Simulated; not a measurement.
A nudged elastic band was laid between two geometries of C2H5O2Sb (10 atoms, charge 0, multiplicity 1).

Theory: RKS BHLYP-D4/def2-SVP.

* movable images: 7
* climbing image: yes
* spring: 5.0 eV/Å²
* optimiser: quadratic models (default)
* start path: through a guess of the saddle point
* force threshold: 0.05 eV/Å
* iteration limit: 60
* end points: relaxed

Initial state:

```xyz
10
Properties=species:S:1:pos:R:3
C 0.050 -0.178 1.400
C 0.422 -0.683 0.233
O 1.082 -1.866 0.149
Sb -0.071 0.353 -1.613
O -0.885 1.921 -0.708
H 0.309 -0.681 2.327
H -0.534 0.734 1.432
H 1.605 -1.916 -0.647
H -1.575 -0.424 -1.801
H -0.320 2.690 -0.768
```

Final state:

```xyz
10
Properties=species:S:1:pos:R:3
C -0.624 -0.103 1.074
C -0.170 -0.809 -0.117
O 1.180 -0.737 -0.373
Sb -1.299 1.056 -0.685
O 0.416 2.059 -0.809
H 0.134 0.440 1.634
H -1.401 -0.566 1.674
H 1.349 -1.063 -1.255
H -0.643 -1.760 -0.360
H 1.142 1.432 -0.779
```

Question: Which bonds break or form, and what moves?

Answer: Bonds broken: Sb4–H9. Bonds formed: C1–Sb4, C2–H9.

Question: What energy profile does the band end with?

Answer: It converged. The highest image is number 3 of 0 to 8, 1.63 eV above the first end and 1.85 eV above the last; the last end lies 0.22 eV below the first. A vibrational analysis at the climbing image gives one clearly imaginary mode, 1036i cm⁻¹: a first-order saddle point. The orbitals stay closed-shell, which can raise the energy where a bond breaks towards radicals; this wasn't checked here.

```
image  path coordinate (Å)  energy (eV)  Sb4–H9 (Å)  C1–Sb4 (Å)  C2–H9 (Å)
    0                 0.00         0.00        1.70        3.06       2.86
    1                 0.62         0.07        1.70        3.05       2.69
    2                 1.23         0.68        1.69        3.09       2.13
    3                 1.85         1.63        1.81        3.23       1.44
    4                 3.05         1.07        2.48        3.35       1.10
    5                 4.25         0.79        2.86        2.89       1.09
    6                 5.45         0.31        2.70        2.27       1.09
    7                 6.65        -0.09        2.83        2.22       1.09
    8                 7.85        -0.22        2.91        2.21       1.09
```

Question: What is the geometry of the highest image?

Answer: 
```xyz
10
Properties=species:S:1:pos:R:3
C -0.095 -0.162 1.270
C 0.220 -0.686 0.083
O 0.920 -1.831 -0.042
Sb -0.245 0.401 -1.908
O -0.804 2.055 -0.949
H 0.329 -0.579 2.177
H -0.776 0.678 1.324
H 1.582 -1.733 -0.725
H -1.002 -0.684 -0.670
H -0.046 2.490 -0.557
```

Question: What are the harmonic wavenumbers there?

Answer: 1036i, 118, 141, 236, 288, 342, 381, 496, 534, 619, 747, 910, 914, 1000, 1050, 1177, 1300, 1437, 1679, 1762, 3246, 3364, 3967, 3973 cm⁻¹.

Run time: 14 min on 2 threads of Arm Neoverse V1, with other jobs on the host, peak memory 0.29 GiB.
